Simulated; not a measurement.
Coupled-cluster run, CH$_{5}$Cl$_{2}$FSSi$_{2}$, SMILES `C[Si@H](Cl)S[Si@H](F)Cl`.

```yaml
crystal:
  periodic: [false, false, false]
  atoms:
    - {symbol: C, position_ang: [-1.073992, 1.278267, -0.957923]}
    - {symbol: Si, position_ang: [0.120814, -0.086627, -1.315967]}
    - {symbol: Cl, position_ang: [-0.868965, -1.888946, -1.207903]}
    - {symbol: S, position_ang: [1.800148, -0.082324, 0.020516]}
    - {symbol: Si, position_ang: [0.904340, -0.888345, 1.752047]}
    - {symbol: F, position_ang: [-0.479099, -0.161436, 2.055019]}
    - {symbol: Cl, position_ang: [2.170851, -0.529110, 3.301279]}
    - {symbol: H, position_ang: [-1.888010, 1.264398, -1.686658]}
    - {symbol: H, position_ang: [-0.563288, 2.242397, -1.017333]}
    - {symbol: H, position_ang: [-1.493124, 1.166128, 0.043216]}
    - {symbol: H, position_ang: [0.730985, 0.017260, -2.659864]}
    - {symbol: H, position_ang: [0.639341, -2.331661, 1.673571]}
basis:
  gaussian: {orbitals: def2-TZVPP}
correlation: {method: ccsd_t}
```

```sh
$ dft run in.yaml --threads 2 --pin off --events-out ev --progress --plain --max-ram 20480MiB --backend cuda --devices 0, --max-vram 18GiB
```

Output of the program, abridged:

```
Functional definition: HF
2007 factors; integrals over basis functions are off by at most 9.4e-4 eV
mean field evaluation 1: about -55370.7773 eV, gradient 3.9e1 eV
mean field evaluation 2: about -55371.2300 eV, gradient 4.0e1 eV
mean field evaluation 4: about -55374.9441 eV, gradient 4.1e0 eV
mean field evaluation 8: about -55375.0215 eV, gradient 3.2e-1 eV
mean field evaluation 16: about -55375.0221 eV, gradient 1.1e-6 eV
mean field -55375.02210061 eV, -2034.9945276592 hartree, gradient 1.1e-6 eV, S^2 0.000000; 0 other end points of the search recorded, 0 dependent functions left out
27 core orbitals not correlated: weight in the atoms' cores, before any rotation towards them, 1.000 or more for the frozen orbitals, at most 0.000 for the correlated occupied ones
reference -55375.02210061 eV, -2034.9945276592 hartree; 22, 22 occupied and 293, 293 virtual orbitals, 2007 factors
second order -33.02794154 eV of doubles, -0.00000000 eV of singles
cycle   1  -34.13721781 eV  change    -1.1e0 eV  update   1.2e-1
cycle   2  -34.87241895 eV  change   -7.4e-1 eV  update   3.3e-2
cycle   3  -35.02574128 eV  change   -1.5e-1 eV  update   1.7e-2
cycle   4  -35.01330925 eV  change    1.2e-2 eV  update   3.5e-3
cycle   5  -35.00974394 eV  change    3.6e-3 eV  update   1.4e-3
cycle   6  -35.01006845 eV  change   -3.2e-4 eV  update   4.4e-4
cycle   7  -35.00981127 eV  change    2.6e-4 eV  update   1.5e-4
cycle   8  -35.00977567 eV  change    3.6e-5 eV  update   4.3e-5
perturbative correction -1.44183672 eV, -0.0529865221 hartree
Total energy: -55411.47371300 eV, -2036.3340997068 hartree
```

Run time 8 s (2 threads of an AMD EPYC 7R13 on a shared host and a share of an NVIDIA H100 80 GB); peak host memory 0.85 GiB.

Correlation energy per correlated electron: -0.828 eV. T1 diagnostic: 0.0106.
